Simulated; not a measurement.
Reactions of C2H6BNO, SMILES `CC(=N)BO`.

Isolated molecules relaxed with PBE0-D4/def2-TZVP; ΔE leaves out vibrations. CCSD(T)/CBS adds triple-zeta CCSD(T) − MP2 to the extrapolated MP2 energy (def2 sets, frozen cores). This one scheme is used for every species, atoms too. Functionals use def2-TZVPP. Open shells (•) are unrestricted, without spin–orbit coupling. Spin–orbit coupling would lower the free atoms: a little for B, C, O. For Se outer-core shells are correlated without core-valence functions, so the limit isn't a true one: a few kJ/mol of doubt a bond, and 10 to 20 or more in all where bonds break to atoms. Scalar relativity is left out up to krypton. Each species was taken in one conformer, which may not be the lowest.

```tsv
reaction	r2SCAN-D4 (kJ/mol)	PBE-D4 (kJ/mol)	ωB97X-V (kJ/mol)	CCSD(T)/CBS(def2) (kJ/mol)
`CC(=N)BO` + H₂ → `BC(C)=N` + H₂O	134	129	133	129
`CC(=N)BO` + `N=C=[Se]` → `CN=C=[Se]` + `N=CBO`	26	23	17	22
`CC(=N)BO` + CH₃SH → `CSC(=N)BO` + CH₄	-50	-52	-32	-34
`CC(=N)BO` → `BNC(C)=O`	-26	-23	-25	-9
`CC(=N)BO` + `NCS` → `NCBO` + `CC(=N)S`	-53	-53	-42	-40
`CC(=N)BO` → B• + 2 C• + 6 H• + N• + O•	4457	4573	4454	4438
`CC(=N)BO` → `BOC(=C)N`	67	68	74	81
`CC(=N)BO` + `OBS` → `CC(=N)SBO` + `BO`	24	22	32	32
`CC(=N)BO` → `OB1CCN1`	-105	-107	-108	-100
`CC(=N)BO` + H₂S → `OBS` + `CC=N`	-74	-72	-67	-65
```

Largest T1 diagnostic: 0.016, for `N=C=[Se]`.

Wall-clock times of runs on species here (2 to 12 atoms): PBE-D4/def2-TZVPP single point (21 runs), 0.1 to 3.1 s each on 2 to 4 threads; CCSD(T)/def2-TZVPP single point (21 runs), 0.1 s to 5.2 min each on 2 to 4 threads, plus one NVIDIA H100 GPU for one of the runs. They ran on various AMD EPYC, Arm Neoverse and Intel Xeon processors (where recorded). Some hosts and some GPUs were shared, so the times are rough. The program was a development build.
